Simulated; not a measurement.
Gas-phase electronic energies from the program, PBE0-D4/def2-TZVP geometries. CCSD(T)/CBS adds triple-zeta CCSD(T) − MP2 to the extrapolated MP2 energy (def2 sets, frozen cores). DFT in def2-TZVPP. For Br, Ge outer-core shells are correlated without core-valence functions, which leaves a few kJ/mol of doubt a bond. Scalar relativity is left out up to krypton. One conformer a species, not always the lowest.

Reaction (formal exchange of groups at a Ge–O bond): `[BH2][GeH2][O][SiH2]F` + `CC(=O)Br` → `[BH2][GeH2][Br]` + `CC(=O)O[SiH2]F`

`[BH2][GeH2][O][SiH2]F`:

Cartesian coordinates in Å:
```
B 0.325 2.501 0.584
Ge 0.867 0.643 -0.094
O -0.523 -0.469 0.072
Si -0.924 -1.995 -0.253
F -2.459 -2.194 0.128
H -0.772 2.714 0.998
H 1.128 3.384 0.562
H 1.265 0.636 -1.586
H 2.027 0.023 0.715
H -0.144 -2.947 0.574
H -0.791 -2.296 -1.700
```

`CC(=O)Br`:

```xyz
7

C    -0.241    0.648   -0.137
C     0.183   -0.780   -0.120
O     0.094   -1.577   -0.979
Br    0.982   -1.279    1.618
H    -0.677    0.884   -1.108
H     0.623    1.284    0.063
H    -0.963    0.820    0.662
```

`[BH2][GeH2][Br]`:

Z-matrix (Å, degrees):
```
Ge
Br 1 2.323
B 1 2.054 2 111.2
H 1 1.539 2 105.7 3 122.6
H 1 1.539 2 105.7 3 -122.5
H 3 1.191 1 121.7 2 -0.6
H 3 1.195 1 118.5 2 179.4
```

`CC(=O)O[SiH2]F`:

Cartesian coordinates in Å:
```
C 1.385 1.174 0.746
C 0.614 0.038 0.165
O 1.055 -1.055 -0.099
O -0.676 0.316 -0.060
Si -1.507 -0.998 -0.716
F -2.980 -0.417 -0.883
H 2.421 0.881 0.897
H 0.934 1.474 1.693
H 1.328 2.034 0.076
H -1.003 -1.330 -2.059
H -1.573 -2.116 0.240
```

| level | ΔE (eV) |
| --- | --- |
| r2SCAN-D4 | -0.72 |
| B2PLYP | -0.68 |
| r2SCAN | -0.72 |
| PBE0 | -0.82 |
| HF/def2-TZVPP | -0.93 |
| SCS-MP2/def2-TZVPP | -0.66 |
| CCSD(T)/def2-TZVPP | -0.72 |
| HF/def2-QZVPP | -0.90 |

**Question.** What does CCSD(T)/CBS give? (Estimate.)

**Answer.** Computed: -0.72 eV. The listed levels differ from it by 0.00, 0.04, 0.00, -0.10, -0.21, 0.06, 0.00, -0.18 eV.

Largest T1 diagnostic among the species: 0.014.

In def2-TZVPP, CCSD(T) changes the Hartree–Fock value by +0.21 eV (the triples alone add +0.04 eV) and MP2 changes it by +0.25 eV. From PBE to PBE0 (25 % exact exchange), in def2-TZVPP and without D4, ΔE moves by −0.13 eV.

CCSD(T)/CBS has its own doubt, a few kJ/mol and more with outer-core shells, so smaller differences from it don't rank the levels.

Wall times of runs on species here (7 to 11 atoms): PBE0-D4/def2-TZVPP single point (4 runs), 1.5 to 6.5 s each; r2SCAN-D4/def2-TZVPP single point (4 runs), 2.3 to 9 s each; MP2/def2-QZVPP single point (4 runs), 10 to 43 s each; PBE0-D4/def2-TZVP relaxation (4 runs), 11 to 55 s each; PBE0-D4/def2-TZVP vibrational analysis (3 runs), 48 s to 4.9 min each; CCSD(T)/def2-TZVPP single point (4 runs), 32 s to 7.8 min each. They ran on 2 to 4 threads of various Arm Neoverse and Intel Xeon processors. The hosts were shared with other jobs. The program was a development build.
